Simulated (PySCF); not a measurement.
Species: SiH2Me(nBu), C₅H₁₄Si.
Z-matrix (Å and degrees, PBE0-D3(BJ)/def2-SVP geometry), rows numbered from 1:
```
Si
H   1  1.4999
H   1  1.4993  2  107.05
C   1  1.8809  2  109.74  3  -118.83
H   4  1.1012  1  111.03  2   -61.98
H   4  1.1012  1  110.90  2   177.93
H   4  1.1008  1  110.94  2    58.01
C   1  1.8861  2  109.65  3   118.50
C   8  1.5280  1  114.50  2   -59.64
C   9  1.5278  8  114.63  1   178.38
C  10  1.5211  9  114.39  8    64.88
H   8  1.1057  1  108.01  2    63.38
H   8  1.1044  1  107.26  2   176.96
H   9  1.1055  8  109.41  1   -58.93
H   9  1.1036  8  109.25  1    56.13
H  10  1.1033  9  108.64  8  -172.82
H  10  1.1049  9  108.95  8   -58.08
H  11  1.1005 10  111.37  9   177.27
H  11  1.1012 10  111.92  9   -62.75
H  11  1.1023 10  111.16  9    57.35
```

Level of theory: PBE0-D3(BJ)/def2-SVP geometry optimisation, gas phase in PySCF.

Take the most abundant isotopes and a rigid rotor. The values belong to one conformer.

**Question.** What are A, B and C (MHz)?

**Answer.** Ia = 71.92, Ib = 503.81, Ic = 538.99 u·Å²; 505379 MHz·u·Å²/I gives A = 7027, B = 1003, C = 937.6 MHz.

**Question.** What kind of rotor is it?

**Answer.** A near-prolate asymmetric top. Ray's parameter κ = (2B − A − C)/(A − C) = -0.979; −1 is the prolate and +1 the oblate limit.

**Question.** Is it planar, by Δ = Ic − Ia − Ib?

**Answer.** Not planar: Δ = Ic − Ia − Ib = -36.74 u·Å². For a rigid frame Δ = −2 Σ m c², so Σ m c² = 18.37 u·Å² lies off the ab plane: 12.58 from hydrogen and 5.79 from heavier atoms. The atom farthest from that plane is 1.68 Å away.

**Question.** Where do the levels up to J = 3 lie, in MHz?

**Answer.** Above 0(0,0):
J = 1: 1(0,1) 1941, 1(1,1) 7965, 1(1,0) 8030
J = 2: 2(0,2) 5822, 2(1,2) 11781, 2(1,1) 11977, 2(2,1) 30050, 2(2,0) 30051
J = 3: 3(0,3) 11642, 3(1,3) 17505, 3(1,2) 17898, 3(2,2) 35872, 3(2,1) 35875, 3(3,1) 66158, 3(3,0) 66158

**Question.** Which types of transition are allowed, and where do some lines up to J = 3 fall?

**Answer.** The dipole components are |μa| = 0.22 D, |μb| = 0.69 D, |μc| = 0.36 D. Intensities carry the squares of the components, which stand as 0.10 : 1.00 : 0.27 (a : b : c). Some lines, for components of 0.1 D or more:

```tsv
type	branch	J(Ka,Kc)	MHz	lower level (cm⁻¹)
a	Q	3(1,2) ← 3(1,3)	393	0.584
a	R	1(0,1) ← 0(0,0)	1941	0.000
a	R	3(0,3) ← 2(0,2)	5820	0.194
a	R	3(2,1) ← 2(2,0)	5824	1.002
c	Q	3(1,3) ← 3(0,3)	5863	0.388
c	Q	1(1,1) ← 1(0,1)	6024	0.065
b	Q	1(1,0) ← 1(0,1)	6090	0.065
b	Q	3(1,2) ← 3(0,3)	6256	0.388
b	R	1(1,1) ← 0(0,0)	7965	0.000
c	R	1(1,0) ← 0(0,0)	8030	0.000
c	R	2(1,1) ← 1(0,1)	10037	0.065
b	R	3(1,3) ← 2(0,2)	11683	0.194
c	R	3(1,2) ← 2(0,2)	12076	0.194
b	Q	3(2,1) ← 3(1,2)	17977	0.597
b	Q	2(2,0) ← 2(1,1)	18073	0.400
b	Q	2(2,1) ← 2(1,2)	18269	0.393
b	R	2(2,1) ← 1(1,0)	22020	0.268
c	R	2(2,0) ← 1(1,0)	22020	0.268
b	R	2(2,0) ← 1(1,1)	22086	0.266
b	R	3(2,2) ← 2(1,1)	23895	0.400
c	R	3(2,1) ← 2(1,1)	23898	0.400
c	R	3(2,2) ← 2(1,2)	24091	0.393
b	R	3(2,1) ← 2(1,2)	24094	0.393
b	Q	3(3,1) ← 3(2,2)	30285	1.197
c	R	3(3,0) ← 2(2,0)	36107	1.002
c	R	3(3,1) ← 2(2,1)	36107	1.002
```

PBE0-D3(BJ)/def2-SVP frequencies: not computed here. No vibrational averaging or centrifugal distortion is included, and the geometry carries the error of its method. A rigid rotor knows nothing of internal rotation, which can split or shift real lines.

Hardware: an AMD EPYC with one thread, no GPU, shared host with 64 logical CPUs at a one-minute load of 50. Cost: 2.5 min of wall time, 0.64 GiB resident at most. This is the geometry optimisation.
